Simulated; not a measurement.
## A saddle search, step by step

CH$_{5}$BBrN, closed shell, PBE0-D4/def2-TZVP. Settings; a guess of the unstable mode was typed too, and convergence needs a confirmed negative curvature besides the force tolerance:

```yaml
hamiltonian: {xc: pbe0, dispersion: d4}
saddle:
  f_tol: 0.1
  max_steps: 40
```

Start:

B1  (-0.325, 0.260, 0.131)
Br2  (0.482, -2.576, -0.521)
N3  (-1.401, -0.541, 0.226)
H4  (-0.815, -1.629, -0.051)
C5  (0.813, 1.106, -0.033)
H6  (-2.308, -0.502, 0.410)
H7  (1.233, 1.025, -1.008)
H8  (1.602, 0.896, 0.779)
H9  (0.412, 2.044, 0.174)
(Å)

| step | energy less the last (meV) | largest force component (eV/Å) |
| --- | --- | --- |
| 1 | 571.8 | 6.954 |
| 2 | 65.7 | 2.452 |
| 3 | 15.1 | 0.687 |
| 4 | 5.2 | 0.245 |
| 5 | 4.0 | 0.155 |
| 6 | 3.7 | 0.127 |
| 7 | 2.5 | 0.180 |
| 8 | 1.0 | 0.113 |
| 9 | 0.3 | 0.090 |
| 10 | 5.2 | 0.312 |
| 11 | 0.2 | 0.056 |
| 12 | 0.0 | 0.007 |

Step 6, positions (Å) and forces (eV/Å):

| atom | x | y | z | Fx | Fy | Fz |
| --- | --- | --- | --- | --- | --- | --- |
| B1 | -0.366 | 0.199 | 0.127 | 0.013 | 0.127 | -0.005 |
| Br2 | 0.519 | -2.631 | -0.529 | 0.015 | -0.072 | -0.012 |
| N3 | -1.393 | -0.576 | 0.227 | 0.025 | -0.022 | -0.008 |
| H4 | -0.844 | -1.664 | -0.071 | 0.040 | 0.053 | 0.001 |
| C5 | 0.819 | 1.132 | 0.001 | -0.046 | -0.071 | 0.046 |
| H6 | -2.368 | -0.485 | 0.443 | -0.050 | -0.025 | 0.015 |
| H7 | 1.262 | 1.048 | -0.993 | 0.002 | -0.010 | -0.013 |
| H8 | 1.580 | 0.897 | 0.748 | -0.012 | -0.022 | -0.014 |
| H9 | 0.484 | 2.162 | 0.153 | 0.014 | 0.042 | -0.009 |

Step 9, positions (Å) and forces (eV/Å):

```
atom       x       y       z      Fx      Fy      Fz
  B1  -0.380   0.215   0.119  -0.008  -0.011   0.001
 Br2   0.547  -2.619  -0.534   0.012   0.020   0.001
  N3  -1.398  -0.581   0.221   0.090   0.006  -0.016
  H4  -0.859  -1.625  -0.064  -0.031   0.001   0.006
  C5   0.813   1.134   0.000  -0.027  -0.006  -0.002
  H6  -2.370  -0.519   0.458  -0.036   0.017   0.004
  H7   1.263   1.028  -0.990  -0.003  -0.010  -0.008
  H8   1.560   0.872   0.752   0.025  -0.015   0.014
  H9   0.517   2.177   0.144  -0.021  -0.001   0.000
```

Step 10, positions (Å) and forces (eV/Å):

| atom | x | y | z | Fx | Fy | Fz |
| --- | --- | --- | --- | --- | --- | --- |
| B1 | -0.390 | 0.223 | 0.100 | -0.021 | 0.005 | 0.016 |
| Br2 | 0.576 | -2.628 | -0.417 | -0.021 | 0.007 | 0.003 |
| N3 | -1.405 | -0.573 | 0.200 | -0.033 | -0.002 | -0.009 |
| H4 | -0.841 | -1.634 | -0.031 | 0.002 | 0.010 | 0.003 |
| C5 | 0.810 | 1.133 | -0.012 | 0.186 | 0.166 | 0.012 |
| H6 | -2.391 | -0.506 | 0.381 | 0.080 | -0.009 | -0.008 |
| H7 | 1.184 | 1.136 | -1.047 | -0.073 | 0.011 | 0.273 |
| H8 | 1.608 | 0.766 | 0.653 | -0.219 | 0.125 | -0.199 |
| H9 | 0.542 | 2.165 | 0.279 | 0.098 | -0.312 | -0.091 |

Last step (12):

```json
{"atom": "B1", "x (Å)": "-0.3837", "y (Å)": "0.2192", "z (Å)": "0.1183"}
{"atom": "Br2", "x (Å)": "0.5543", "y (Å)": "-2.6210", "z (Å)": "-0.5006"}
{"atom": "N3", "x (Å)": "-1.3987", "y (Å)": "-0.5771", "z (Å)": "0.2154"}
{"atom": "H4", "x (Å)": "-0.8495", "y (Å)": "-1.6299", "z (Å)": "-0.0570"}
{"atom": "C5", "x (Å)": "0.8122", "y (Å)": "1.1329", "z (Å)": "-0.0021"}
{"atom": "H6", "x (Å)": "-2.3762", "y (Å)": "-0.5133", "z (Å)": "0.4332"}
{"atom": "H7", "x (Å)": "1.2358", "y (Å)": "1.0548", "z (Å)": "-1.0060"}
{"atom": "H8", "x (Å)": "1.5763", "y (Å)": "0.8435", "z (Å)": "0.7228"}
{"atom": "H9", "x (Å)": "0.5229", "y (Å)": "2.1726", "z (Å)": "0.1813"}
```

The run took about 3.5 min on 4 CPU threads of an Arm Neoverse V1 (shared host).
